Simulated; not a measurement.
Input (PBE0/def2-TZVPD):

Input:
```yaml
crystal:
  periodic: [false, false, false]
  atoms:
    - {symbol: N, position_ang: [-0.00000000, -0.00000000, -0.79798120]}
    - {symbol: N, position_ang: [0.00000000, 0.00000000, 0.79798120]}
basis:
  gaussian:
    orbitals: def2-TZVPD
hamiltonian:
  xc: {name: PBE0}
total_charge: 1
magnetization: {spin_polarized: true, initial_magnetization: 3}
```

End of the output:

```
integrals: 0.01 GiB planned
358 factors; their error is unknown
mean field: 0.16 GiB planned
mean field evaluation 1: about -2956.3785 eV, gradient 1.4e1 eV
mean field evaluation 2: about -2956.9657 eV, gradient 5.1e0 eV
mean field evaluation 4: about -2957.0632 eV, gradient 1.3e-1 eV
mean field evaluation 8: about -2957.0687 eV, gradient 1.3e-2 eV
mean field evaluation 16: about -2956.9006 eV, gradient 1.2e0 eV
mean field -2957.06869559 eV, -108.6702701896 hartree, gradient 8.4e-6 eV, S^2 3.759085; 2 other end points of the search recorded, 0 dependent functions left out
reference -2957.06870751 eV, -108.6702706277 hartree; 8, 5 occupied and 66, 69 virtual orbitals, 358 factors
Total energy: -2957.06870751 eV, -108.6702706277 hartree
```

This state (charge 1, quartet) is run at the relaxed geometry of the species with charge 0 and multiplicity 5.
